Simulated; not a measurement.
FH5O3Si2, SMILES `O[SiH](O)[SiH](O)F`. Charge 0, multiplicity 1.

| atom | x (Å) | y (Å) | z (Å) |
| --- | --- | --- | --- |
| O1 | -1.884 | -0.839 | -0.854 |
| Si2 | -0.993 | -0.026 | 0.265 |
| O3 | -0.285 | -1.025 | 1.380 |
| Si4 | 0.960 | 0.973 | -0.590 |
| O5 | 2.185 | -0.072 | -0.289 |
| F6 | 1.194 | 2.366 | 0.167 |
| H7 | -1.427 | -1.421 | -1.463 |
| H8 | -1.987 | 0.864 | 0.914 |
| H9 | -0.845 | -1.479 | 2.013 |
| H10 | 1.008 | 1.272 | -2.040 |
| H11 | 2.075 | -0.612 | 0.499 |

(1) What are the harmonic wavenumbers in cm⁻¹ at PBE0-D4/def2-TZVP (finite differences of forces, unscaled)? (Estimate.)

(2) Is this a minimum?

(3) Give the ideal-gas thermochemistry at 298.15 K and 1 bar (rigid rotor, harmonic oscillator; point group C1, symmetry number 1).

(4) Rotational constants (cm⁻¹)?

Results:

(1) The program gave: 35, 102, 114, 198, 265, 281, 307, 343, 373, 410, 451, 729, 766, 782, 822, 836, 851, 893, 909, 932, 939, 962, 2226, 2239, 3876, 3901, 3917.

(2) Yes, all 27 modes are real.

(3) Zero-point energy 170.2 kJ/mol; H(298) − E = 196.4 kJ/mol; entropy 391.2 J/(mol·K), of which translation 169.4, rotation 118.5, vibration 103.3; G(298) − E = 79.7 kJ/mol. Modes under 100 cm⁻¹ are hindered rotations or soft bends, so the harmonic entropy is rough.

(4) 0.1152, 0.04673, 0.04351.

Wall times of runs on this molecule (11 atoms): PBE0-D4/def2-TZVP relaxation, 53 s; PBE0-D4/def2-TZVP vibrational analysis, 2.9 min. They ran on 4 threads of Arm Neoverse V2. The hosts were shared, so the times are rough. The program was a development build.
